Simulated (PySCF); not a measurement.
Cost against size for one kind of job: GIAO PBE0/pcSseg-1 NMR shielding, non-relativistic, gas phase (PySCF 2.14.0, density-fitted response routines); work: shieldings, ring-centre shieldings, charges and field gradients. Hardware: Arm Neoverse N1, one thread, on a shared host. The host was shared with other jobs, so the times are rough. Peak memory is the resident size of the whole Python process, interpreter and libraries included.

```csv
species (SMILES),atoms,electrons,basis functions,SCF cycles,wall time,peak memory
C#CC1(Br)CC1,11,70,151,12,27 s,0.68 GiB
N#C[C@H]1C=[C]1[GeH3],11,68,151,12,29 s,0.80 GiB
CC[C@H]1C[Si@H](O)C1,19,64,186,13,51 s,0.84 GiB
[SiH3]O[Si]1(Br)C[SiH2]C1,16,106,209,12,?,?
[SiH3]O[Si@@H]1C[SiH2][C@H]1Br,16,106,209,12,?,?
C#CC1=C(OC[C@@H](F)Br)C1,16,100,224,13,91 s,0.94 GiB
[GeH3][O][C@@H]1BCCCC1,21,88,225,12,?,?
FC(F)(F)O[C@@H]1CC[C@H]1[GeH3],19,106,239,11,1.7 min,1.1 GiB
```

Task: Estimate the withheld figures.

Result: `[SiH3]O[Si]1(Br)C[SiH2]C1`: 66 s, 0.89 GiB; `[SiH3]O[Si@@H]1C[SiH2][C@H]1Br`: 67 s, 0.89 GiB; `[GeH3][O][C@@H]1BCCCC1`: 99 s, 1.1 GiB.
